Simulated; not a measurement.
Reactions of C5H7F, SMILES `C=CC(=C)CF`.

Gas-phase electronic energies from the program, PBE0-D4/def2-TZVP geometries. CCSD(T)/CBS adds triple-zeta CCSD(T) − MP2 to the extrapolated MP2 energy (def2 sets, frozen cores). This one scheme is used for every species. DFT in def2-TZVPP. def2 core potentials past Kr. For I, Sn, Te outer-core shells are correlated without core-valence functions, which leaves a few kJ/mol of doubt a bond. Each species was taken in one conformer, which may not be the lowest.

```tsv
reaction	CCSD(T)/CBS(def2) (eV)
`C=CC(=C)CF` + H₂Te → `C=CC(=C)[TeH]` + `CF`	?
`C=CC(=C)CF` + `NBO` → `NBOCF` + `C=CC=C`	0.28
`C=CC(=C)CF` + `F[SiH2]O[SiH3]` → `C=C[SiH2]O[SiH2]F` + `C=CCF`	-0.13
`C=CC(=C)CF` + `C1N[SiH2]1` → `C=C[SiH]1CN1` + `C=CCF`	?
`C=CC(=C)CF` + `[SH][SnH3]` → `FC[S][SnH3]` + `C=CC=C`	0.22
`C=CC(=C)CF` + HI → `C=CC(=C)I` + `CF`	0.16
```

Problem. Fill in the missing values. (An estimate is asked.)

Solution. The program gave: `C=CC(=C)CF` + H₂Te → `C=CC(=C)[TeH]` + `CF`: +0.06 eV; `C=CC(=C)CF` + `C1N[SiH2]1` → `C=C[SiH]1CN1` + `C=CCF`: -0.09 eV.

Largest T1 diagnostic: 0.013, for `FC[S][SnH3]`.

Wall-clock times of runs on species here: PBE0-D4/def2-TZVP vibrational analysis (10 runs), 1.5 s to 2.1 min each. They ran on 2 to 3 threads of AMD EPYC 7R13 or Arm Neoverse V1 (where recorded), plus one NVIDIA H100 GPU for one of the runs. Some shared hosts and GPUs; development build.
